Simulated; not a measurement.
All-electron atom: Md2+ in [Rn] 5f13. Calculated with a radial shooting solver on a logarithmic mesh with Libxc functionals: scalar-relativistic Kohn-Sham, PBE, spin-polarised, spherical densities, point nucleus; open shells are filled with parallel spins first (spin-orbit coupling, left out, can overturn this in heavy ions).

Local quantities along the radius. ELF = 1/(1 + alpha^2) is the electron localisation function; alpha = (tau - tau_W)/tau_unif compares the Pauli kinetic energy density with that of the uniform gas (summed over spins). tau is taken from the large components.

r (bohr)    ELF    alpha
0.001034  1.000  0.01946
0.001379  0.999  0.02388
0.001855  0.999  0.03082
0.002474  0.998  0.04177
0.003326  0.996  0.06146
0.004471  0.990  0.09934
0.005964  0.970   0.1765
0.008018  0.887   0.3565
0.01078   0.637   0.7549
0.01438   0.372    1.299
0.01933   0.374    1.294
0.02599   0.613   0.7946
0.03466   0.749   0.5791
0.0466    0.619   0.7850
0.06216   0.358    1.339
0.08357   0.513   0.9752
0.1124    0.700   0.6551
0.1499    0.437    1.135
0.2015    0.417    1.183
0.2709    0.710   0.6394
0.3613    0.493    1.013
0.4857    0.347    1.371
0.6531    0.640   0.7499
0.871     0.505   0.9905
1.171     0.466    1.069
1.562     0.522   0.9569
2.1       0.346    1.374
2.823     0.069    3.662
3.766     0.003    17.38
5.063     0.000    148.2

On this mesh the ELF has minima near r = 0.017, 0.062, 0.17, 0.42, 1.0 bohr, which separate the shells, and maxima near 0.035 (0.75), 0.11 (0.70), 0.27 (0.71), 0.65 (0.64), 1.6 (0.52).

Self-consistent cycle (total energy in hartree, residual of the potential): 1: -35628.65778, 2e+01; 2: -35651.87820, 1e+01; 3: -35653.91590, 2e+00; 4: -35652.75656, 2e+00; 5: -35653.23284, 4e-01; 6: -35653.28730, 8e-02; 7: -35653.29060, 7e-03; 8: -35653.29069, 9e-03; 9: -35653.29075, 1e-03; 10: -35653.29075, 8e-04; 11: -35653.29075, 1e-04; 12: -35653.29075, 1e-05; 13: -35653.29075, 2e-07; 14: -35653.29075, 4e-08; 15: -35653.29075, 1e-08.

Timing: the run behind this needed 0.39 s (wall time) on one thread (processor not recorded).
